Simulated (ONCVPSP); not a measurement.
**Np: from the effect back to the setting (ONCV)**

Base potential:

| Property | Result |
| --- | --- |
| Element | Np |
| Generator | ONCVPSP 4.0.1 |
| Type | optimised norm-conserving Vanderbilt (ONCV) |
| Functional | PBEsol |
| Relativity | fully relativistic |
| Frozen core | [Xe] 4f14 5d10 |
| Valence charge | 15 |
| Reference configuration | 5f4 6s2 6p6 6d1 7s2 |
| Partial waves | 6s+7s: rc 2.75 bohr, ncon 5, nbas 9, qcut 4.8 1/bohr, 2 projectors; 6p: rc 1.85 bohr, ncon 4, nbas 9, qcut 4.6 1/bohr, 3 projectors, debl 1.4 Ha; 6d: rc 3.15 bohr, ncon 3, nbas 8, qcut 4.1 1/bohr, 2 projectors, debl 3 Ha; 5f: rc 1.80 bohr, ncon 4, nbas 9, qcut 9.2 1/bohr, 1 projector |
| Local potential | polynomial inside 1.35 bohr (lpopt 3, dvloc0 0 Ha) |
| Core correction | polynomial model core, fcfact 0.45 |

Open shells are filled in proportion to 2j + 1.

Cutoffs, loose and tight: the cutoffs (Ha) at which the residual kinetic energy of the hardest occupied pseudo-wave falls to 1 and 0.1 mHa per electron. They do not see the model core or the augmentation charge, which bear on the density cutoff. Test errors are all-electron minus pseudo excitation energies from the reference, over the configurations 5f4 6s2 6p6 6d1 7s1; 5f4 6s2 6p6 6d1 7s0; 5f4 6s2 6p6 6d0 7s0; 5f4 6s2 6p6 6d2 7s1; variants that change the core or the reference have their own tests.

Only the f radius is moved:

| f radius (bohr) | cutoff, loose | cutoff, tight | bound ghosts | largest test error (meV) |
| --- | --- | --- | --- | --- |
| 1.26 | 99 Ha | 214 Ha | s | -6.6 over the solved tests; 1 of 4 tests not solved or not reliable |
| 1.44 | 42 Ha | 139 Ha | none | 3 of 4 tests not solved or not reliable |
| 1.7 | 36 Ha | 75 Ha | none | 3 of 4 tests not solved or not reliable |
| 2.14 | 30 Ha | 75 Ha | none | 3 of 4 tests not solved or not reliable |
| 2.44 | 27 Ha | 75 Ha | none | 3 of 4 tests not solved or not reliable |
| 2.58 | 26 Ha | 75 Ha | none | 3 of 4 tests not solved or not reliable |

Question: One more run gave cutoff, loose: 33 Ha; cutoff, tight: 75 Ha; bound ghosts: none; largest test error (meV): 3 of 4 tests not solved or not reliable. Which value of the f radius was used?

Answer: 1.9 bohr. The loose cutoff moves one way along this sweep, from 99 Ha at 1.26 to 26 Ha at 2.58 bohr, which places the run between 1.7 and 2.14 bohr.

Timing: 8 timed runs behind this took 15 to 18 s of wall time each (median 16 s), on one thread (processor not recorded).
